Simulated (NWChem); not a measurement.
```csv
,SMILES,formula,geometry optimised at
A,CNBO,CH6BNO,PBE0/def2-SVP
B,[Ga]([NH]C)([F])[F],CH4F2GaN,B3LYP/6-31G* (spherical d)
C,C([Si@H]([SiH3])F)#C,C2H5FSi2,PBE0/def2-SVP
D,[NH2][Ga]([Cl])[Br],GaNH2BrCl,B3LYP/6-31G* (spherical d)
```

Task: Rank by dipole moment, lowest first, as NWChem gives it at Hartree-Fock/STO-3G. Flexible species stand in one conformer each, which need not be the lowest.

Result: C (1.18 D), B (1.67 D), A (2.40 D), D (3.13 D)
